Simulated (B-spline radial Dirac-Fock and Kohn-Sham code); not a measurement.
The computed values come from a radial finite-basis atomic code: configuration-average Dirac-Fock orbitals.

**Question.** This computed X-ray form factor belongs to an atom or ion in its tabulated ground configuration. Which?

```tsv
sin θ/λ (Å⁻¹)	f₀
0.2	11.106
0.25	9.925
0.4	7.856
0.6	6.254
0.9	4.138
1	3.570
3.5	0.849
4	0.705
5	0.473
```

**Answer.** S, with 16 electrons in [Ne] 3s2 3p4. f₀ tends to the number of electrons as s goes to zero, which the first rows give only roughly, and the rate of fall reflects the nuclear charge, 16.

**Question.** This computed X-ray form factor belongs to an atom or ion in its tabulated ground configuration. Which?

```
sin θ/λ (Å⁻¹)      f₀
          0.2  63.780
         0.45  56.106
          0.5  54.206
          0.6  50.285
          0.7  46.368
          1.1  32.940
          1.4  25.876
          1.6  22.383
            4   8.740
```

**Answer.** U²⁶⁺, with 66 electrons in [Kr] 4d10 4f14 5s2 5p4. f₀ tends to the number of electrons as s goes to zero, which the first rows give only roughly, and the rate of fall reflects the nuclear charge, 92.
